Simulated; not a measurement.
S IV, 13 electrons, occupied as [He] 2s2 2p5 3s2 3p1 4f1 (not the ground configuration).

Calculated with a radial shooting solver on a logarithmic mesh with Libxc functionals: Dirac Kohn-Sham, BLYP, spin-unpolarised, spherical densities, finite nucleus; open shells fill j = l - 1/2 first; Fermi nuclear charge, rms radius 3.2611 fm.

Energy parts (eV):
| part | energy |
|---|---|
| total | -10590.923 |
| kinetic | 10643.130 |
| electron-nucleus | -24435.785 |
| Hartree | 3832.121 |
| exchange-correlation | -630.390 |

Orbitals (lengths in bohr, moments of r in powers of bohr; r(90%) holds 90 % of the orbital's charge):
orbital  occ.  eigenvalue (eV)    <r^2>   <1/r>      <r^4>  r(90%)  small-component weight
1s1/2       2        -2500.024  0.01261   15.67  0.0004104   0.173                3.24e-03
2s1/2       2        -287.3182   0.2585   3.151     0.1192   0.729                5.20e-04
2p1/2       2        -235.3953   0.2227   3.070     0.1041   0.701                5.01e-04
2p3/2       3        -234.0277   0.2247   3.050     0.1059   0.704                4.98e-04
3s1/2       2         -64.0075    2.242  0.9998      7.745    2.07                1.14e-04
3p1/2       1         -51.3198    2.554  0.9193      10.48    2.24                1.00e-04
3p3/2       0         -51.1430    2.569  0.9157      10.60    2.24                1.00e-04
3d3/2       0         -33.1518    3.187  0.7461      18.46    2.58                6.76e-05
3d5/2       0         -33.1368    3.191  0.7455      18.50    2.59                6.76e-05
4s1/2       0         -23.5199    11.49  0.4305      187.1    4.56                3.68e-05
4p1/2       0         -19.7882    13.84  0.3926      273.8    5.03                3.22e-05
4p3/2       0         -19.7454    13.89  0.3915      275.9    5.03                3.21e-05
4f5/2       1         -11.7284    19.43  0.2769      580.7    6.13                1.64e-05
4f7/2       0         -11.7279    19.44  0.2769      580.8    6.13                1.64e-05
5f5/2       0          -6.8096    67.57  0.1693       6513    11.1                9.63e-06
5f7/2       0          -6.8093    67.57  0.1693       6514    11.1                9.63e-06

The highest occupied level is 4f5/2 at -11.728 eV. The configuration is held as typed, so some empty levels lie below it. Summed over all electrons, <r^2> = 28.13 bohr^2, which gives a Langevin (diamagnetic) susceptibility term of -22.3 x 10^-6 cm^3/mol. The electron density at the nucleus is 2974 e/bohr^3.

Cost: the run behind this took 0.1 s of wall time on one thread of Intel Xeon Platinum 8488C. The host was shared with other jobs, which can slow a run.
